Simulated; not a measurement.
The same path of ClH + ClH3SiZn (8 atoms, charge 0, multiplicity 1) was run twice with different band settings. Lost on the way: Zn1–Si2, H4–Cl5. Made: Si2–H4.

Method: RKS B3LYP-D4/def2-SVP.

Relaxed end points:

```xyz
8
Properties=species:S:1:pos:R:3
Zn -0.258 -1.375 -0.401
Si 0.940 0.154 0.936
Cl -1.218 -2.947 -1.488
H -1.173 1.768 -1.164
Cl -1.884 0.777 -1.595
H 2.274 -0.334 1.397
H 1.170 1.422 0.167
H 0.149 0.535 2.148
```

```xyz
8
Properties=species:S:1:pos:R:3
Zn -1.381 -0.835 -1.254
Si 0.903 0.540 0.815
Cl -1.018 -2.871 -1.709
H 0.398 -0.638 0.020
Cl -2.101 1.158 -1.049
H 2.136 0.082 1.513
H 1.207 1.643 -0.130
H -0.145 0.921 1.795
```

Common settings: movable images 5; climbing image yes; spring 5.0 eV/Å²; start path through a guess of the saddle point; force threshold 0.05 eV/Å; iteration limit 60; end points relaxed.

| run | optimiser |
| --- | --- |
| 1 | quadratic models (default) |
| 2 | fire |

What does each run give, and how far can it be trusted?

Run 1: converged after 24 iterations, highest image 0.857 eV above the first end. Neighbouring images differ by up to 1.7 eV, so the band resolves the path poorly. A vibrational analysis at the climbing image gives one clearly imaginary mode, 980i cm⁻¹: a first-order saddle point.
Run 2: converged after 37 iterations, highest image 0.878 eV above the first end. Neighbouring images differ by up to 1.5 eV, so the band resolves the path poorly. The order of the stationary point at the top wasn't checked.
The orbitals stay closed-shell, which can raise the energy where a bond breaks towards radicals; this wasn't checked here.

Wall time of the runs: B3LYP-D4/def2-SVP relaxation (2 runs, 8 atoms), 37 to 49 s each; B3LYP-D4/def2-SVP vibrational analysis, 78 s; B3LYP-D4/def2-SVP path search (2 runs, 8 atoms), 4.8 to 7.7 min each. They ran on 2 threads of Arm Neoverse V2. Launch command: `dft run input.yaml --threads 2 --pin off --max-ram 3072MiB --backend cpu --events-out ev --progress --plain --runs-dir out`. This isn't a like-for-like benchmark. The hosts were shared with other jobs. The program was a development build.
